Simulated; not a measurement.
`C=[N][AlH][SiH3]` + H₂S → `[SiH3][AlH][SH]` + `C=N` at 400 K and 1 bar (ligand exchange at the Al–N bond).

Calculated with an electronic-structure code (gas phase, PBE0-D4/def2-TZVP geometries, no zero-point term in ΔE). CCSD(T)/CBS is the MP2 limit (def2-TZVPP, def2-QZVPP) plus CCSD(T) − MP2 in def2-TZVPP, frozen cores. This one scheme is used for every species. Each species was taken in one conformer, which may not be the lowest.

```csv
species,CCSD(T)/CBS energy (Eh),H − E (kJ/mol),S (J/(mol·K))
`C=[N][AlH][SiH3]`,-627.43666,195.3,392.9
H₂S,-398.97279,53.4,215.9
`[SiH3][AlH][SH]`,-931.90162,137.9,373.0
`C=N`,-94.52360,119.4,238.9
```

H − E and S are ideal-gas, rigid-rotor, harmonic terms from PBE0-D4/def2-TZVP, for one conformer and one mirror image of each species. 1 Eh = 2625.50 kJ/mol, R = 8.31446 J/(mol·K).

By hand: ΔE, ΔH, ΔS and ΔG.

ΔE = (-931.90162) + (-94.52360) − (-627.43666) − (-398.97279) = -0.01577 Eh = -41.4 kJ/mol. Δ(H − E) = 137.9 + 119.4 − 195.3 − 53.4 = 8.6, so ΔH = -32.8 kJ/mol. ΔS = 373.0 + 238.9 − 392.9 − 215.9 = 3.1 J/(mol·K). ΔG = -32.8 − 400 × (3.1)/1000 = -34.0 kJ/mol.

By hand: the equilibrium constant, and the temperature at which ΔG would vanish if ΔH and ΔS stayed fixed.

log₁₀ K = −ΔG/(RT ln 10) = 4.4. ΔH and −TΔS have one sign here, so there is no such temperature. One of them is within its doubt of zero, so this could turn.

The number of gas molecules stays the same, so ΔS is small and ΔH decides. A doubt of 5 kJ/mol in ΔE shifts log₁₀ K by 0.7 here. Other conformers and mirror images would add mixing entropy, several J/(mol·K) or more a flexible species. Modes under 60 cm⁻¹, often nearly free rotors, make the harmonic entropy too high. These are equilibria of isolated gas molecules and say nothing of rates. Largest T1 diagnostic: 0.015 (customary marks: 0.02 for closed shells, 0.045 for open ones).

Wall-clock times of runs on species here (3 to 10 atoms): PBE0-D4/def2-TZVPP single point (4 runs), 0.25 to 2.9 s each; PBE0-D4/def2-TZVP relaxation (4 runs), 0.6 s to 3.9 min each; CCSD(T)/def2-TZVPP single point (4 runs), 0.3 to 43 s each; CCSD(T)/def2-QZVPP single point (2 runs), 8 to 21 s each; MP2/def2-QZVPP single point (2 runs), 12 to 20 s each; PBE0-D4/def2-TZVP vibrational analysis (4 runs), 2.9 s to 2.1 min each. They ran on 2 threads of Arm Neoverse V2 or Intel Xeon 6975P-C (where recorded). Some hosts were shared, and the program was a development build.
